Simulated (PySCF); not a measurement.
Compound: CH₄GeNP.
SMILES with atom numbers: `[N:1]#[C:2][GeH2:3][PH2:4]` (hydrogens: H5, H6 on Ge3; H7, H8 on P4)

Level of theory: PBE0-D3(BJ)/def2-SVP geometry optimisation, gas phase in PySCF.

Question: List the bond lengths and angles at this level.

Answer: 
```json
{"bond": "N1≡C2", "length (Å)": "1.160"}
{"bond": "C2–Ge3", "length (Å)": "1.927"}
{"bond": "Ge3–P4", "length (Å)": "2.319"}
{"bond": "Ge3–H5, Ge3–H6", "length (Å)": "1.534"}
{"bond": "P4–H7, P4–H8", "length (Å)": "1.430"}
```

Bonds in one row agree within 0.01 Å and their mean is given. A selection of angles:
```json
{"angle": "N1–C2–Ge3", "degrees": "177.5"}
{"angle": "C2–Ge3–P4", "degrees": "105.5"}
{"angle": "C2–Ge3–H5", "degrees": "106.2"}
{"angle": "C2–Ge3–H6", "degrees": "106.7"}
{"angle": "P4–Ge3–H5", "degrees": "115.7"}
{"angle": "P4–Ge3–H6", "degrees": "110.8"}
{"angle": "H5–Ge3–H6", "degrees": "111.3"}
{"angle": "Ge3–P4–H7", "degrees": "92.4"}
{"angle": "Ge3–P4–H8", "degrees": "92.7"}
{"angle": "H7–P4–H8", "degrees": "93.3"}
```

Ge3 (germanium bonded to C, P and 2 H) is distorted tetrahedral (angles from 105.5° to 115.7°). The 4 heavy atoms lie in one plane (0.005 Å rms). P4 (three-coordinate phosphorus) is pyramidal (angles 93.3°, 92.7° and 92.4°, sum 278.3°, 0.88 Å off the plane of its three neighbours).

PBE0-D3(BJ)/def2-SVP frequencies: not computed here. The numbers are those of one conformer (C2–Ge3–P4–H 165° and 72°).

Timing: the PBE0-D3(BJ)/def2-SVP geometry optimisation behind this (8 atoms in its input) needed 25 s on one thread (processor not recorded).
